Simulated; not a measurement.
Reactions of ClH₅N₂OSi, SMILES `N[Si](N)(O)Cl`.

Isolated molecules relaxed with PBE0-D4/def2-TZVP; ΔE leaves out vibrations. CCSD(T)/CBS is the MP2 limit (def2-TZVPP, def2-QZVPP) plus CCSD(T) − MP2 in def2-TZVPP, frozen cores. This one scheme is used for every species, atoms too. For atomizations the MP2-based limit and the directly extrapolated one differ by several kJ/mol either way, and by 10 to 25 for some Ge, Se and Sn compounds, so smaller differences from it don't rank the levels. Functionals use def2-TZVPP. B3LYP here is the variant with VWN-RPA as its local correlation; programs differ in this. No spin–orbit coupling; open shells (•) take unrestricted orbitals. Spin–orbit coupling would lower the free atoms: a little for Cl, O, Si. def2 core potentials past Kr. For Br, Sb outer-core shells are correlated without core-valence functions, so the limit isn't a true one: a few kJ/mol of doubt a bond, and 10 to 20 or more in all where bonds break to atoms. Scalar relativity is left out up to krypton. One conformer a species, not always the lowest.

| reaction | B3LYP-D4 (eV) | B2PLYP (eV) | ωB97X-V (eV) | MP2/CBS(def2) (eV) |
| --- | --- | --- | --- | --- |
| `N[Si](N)(O)Cl` + stibine → `N[Si](O)(Cl)[SbH2]` + NH₃ | 0.47 | 0.52 | 0.53 | 0.38 |
| `N[Si](N)(O)Cl` + H–F → `N[Si](N)(O)F` + HCl | -0.52 | -0.56 | -0.52 | -0.42 |
| `N[Si](N)(O)Cl` + ethane → `CC[Si](N)(O)Cl` + NH₃ | 0.76 | 0.80 | 0.75 | 0.74 |
| `N[Si](N)(O)Cl` → `NN` + `O[Si]Cl` | 4.58 | 4.63 | 4.75 | 5.08 |
| `N[Si](N)(O)Cl` + HCl → `N[Si](N)(Cl)Cl` + H₂O | 0.10 | 0.13 | 0.10 | 0.02 |
| `N[Si](N)(O)Cl` + silanol → `N[Si](N)(O)O[SiH3]` + HCl | -0.24 | -0.21 | -0.20 | -0.17 |
| `N[Si](N)(O)Cl` + HBr → `N[Si](N)(Cl)Br` + H₂O | 0.17 | 0.21 | 0.18 | 0.04 |
| `N[Si](N)(O)Cl` + H₂ → `N[SiH](N)O` + HCl | 1.03 | 0.97 | 1.02 | 1.12 |
| `N[Si](N)(O)Cl` + H₂O → `N[Si](N)(O)O` + HCl | 0.00 | -0.02 | 0.01 | 0.08 |
| `N[Si](N)(O)Cl` → Cl• + 5 H• + 2 N• + O• + Si• | 38.29 | 37.85 | 38.52 | 39.36 |

Give the CCSD(T)/CBS values in the same order. (An estimate is asked.)

The calculation gave: 0.44, -0.49, 0.74, 4.80, 0.07, -0.23, 0.11, 1.02, 0.03, 38.48 eV.

Largest T1 diagnostic: 0.014, for `[SbH3]`.

Wall-clock times of runs on species here (2 to 14 atoms): PBE0-D4/def2-TZVPP single point (20 runs), 0.05 to 14 s each on 2 to 4 threads, plus one NVIDIA H100 GPU for one of the runs; PBE0-D4/def2-TZVP vibrational analysis (19 runs), 0.15 s to 4.5 min each on 2 to 4 threads, plus one NVIDIA H100 GPU for one of the runs. They ran on various AMD EPYC, Arm Neoverse and Intel Xeon processors (where recorded). Some hosts and some GPUs were shared, so the times are rough. The program was a development build.
